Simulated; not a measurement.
Reading a saddle point

A first-order saddle point of Si$_{2}$H$_{6}$SO, closed shell, PBE0-D4/def2-TZVP, with one imaginary mode of 522i cm⁻¹:

Si1  (-0.126, 0.841, 0.031)
S2  (1.066, -0.131, -1.884)
O3  (-1.186, 1.393, -0.961)
H4  (-0.151, 0.588, -2.075)
H5  (0.955, 1.710, 0.592)
Si6  (-0.528, -1.041, 1.375)
H7  (1.813, 0.973, -2.063)
H8  (0.750, -1.529, 1.962)
H9  (-1.130, -2.118, 0.545)
H10  (-1.462, -0.687, 2.477)
(Å)

Basis: def2-TZVPP and def2-QZVPP; cores frozen in the correlated methods. Extrapolation: Hartree–Fock as exp(−7.88 √X), correlation as X^−2.97.

(1) Which contacts change along the imaginary mode, and what lies on either side? (Judge from chemistry; the calculation decides.)

(2) Which side is lower, and how far does the saddle lie above each? (To be estimated.)

No T1 diagnostic of these runs exceeds 0.018.

Results:

(1) Computed: The step is Si₂H₆SO ([OH][SiH]([SiH3])[SH]) → Si₂H₄O ([O][SiH][SiH3]) + H₂S (still joined by a long Si–S bond), with the molecules in contact on both sides. Shortening one way: S2–H4; lengthening the same way: Si1–S2, O3–H4.
```
  pair  one side (Å)  saddle (Å)  other side (Å)
 S2–H4          3.33        1.43            1.35
Si1–S2          2.14        2.46            2.55
 O3–H4          0.96        1.72            3.08
```

(2) The calculation gives: The side with Si1–S2, O3–H4 short is lower by 2.132 eV; the saddle lies 2.300 eV above it and 0.169 eV above the other (CCSD(T) at an estimated basis limit (MP2 extrapolated from triple and quadruple zeta, plus CCSD(T) − MP2 in triple zeta); electronic energies).

Labels in which every atom is bracketed show which atoms are joined, not bond orders.

For scale, one of the runs: CCSD(T)/def2-TZVPP, 241 basis functions, launched by `dft run in.yaml --threads 4 --pin off --events-out ev --progress --plain --max-ram 9574MiB`. Hardware: 4 CPU threads of an Arm Neoverse V2, shared host. Wall time 64 s; peak host memory 4.2 GiB.
